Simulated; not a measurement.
`[F][SnH]([F])[O]C(F)(F)F` and `FCOC(F)(F)F` differ in one atom or group.

PBE0-D4/def2-TZVP geometries, multiplicity 1. Each molecule was computed in one conformer, which needn't be the lowest.

Elements past krypton have def2 core potentials.

```tsv
property	`[F][SnH]([F])[O]C(F)(F)F`
HOMO energy (PBE/def2-TZVPP) / eV	-8.66
HOMO energy (B3LYP/def2-TZVPP) / eV	-10.29
LUMO energy (PBE0/def2-TZVPP) / eV	-2.26
LUMO energy (B3LYP/def2-TZVPP) / eV	-2.65
HOMO–LUMO gap (ωB97M-V/def2-TZVPP) / eV	12.91
HOMO energy (ωB97M-V/def2-TZVPP) / eV	-13.07
```

Task: Give the same properties after the change, and the shifts. (Best estimate.)

Result: Computed: 
```tsv
property	`FCOC(F)(F)F`	shift
HOMO energy (PBE/def2-TZVPP) / eV	-8.50	0.16
HOMO energy (B3LYP/def2-TZVPP) / eV	-10.13	0.16
LUMO energy (PBE0/def2-TZVPP) / eV	1.58	3.84
LUMO energy (B3LYP/def2-TZVPP) / eV	1.18	3.83
HOMO–LUMO gap (ωB97M-V/def2-TZVPP) / eV	15.90	2.99
HOMO energy (ωB97M-V/def2-TZVPP) / eV	-12.80	0.27
```

With PBE0 the HOMO rises by 0.23 eV and the LUMO rises by 3.84 eV, so the gap widens by about 3.61 eV. PBE moves the HOMO by 0.16 eV and ωB97M-V by 0.27 eV.

B3LYP here is the variant with VWN-RPA as its local correlation; programs differ in this.

Positive LUMOs are unbound, so they and the gaps depend on the basis.

Wall-clock times of runs on species here (9 atoms): PBE0-D4/def2-TZVPP single point (2 runs), 2 to 2.6 s each on 2 to 4 threads, plus one NVIDIA H100 GPU for one of the runs; PBE0-D4/def2-TZVP vibrational analysis, 2.3 min on 4 threads. They ran on AMD EPYC 7R13 or Arm Neoverse V1. The hosts and some GPUs were shared with other jobs. The program was a development build.
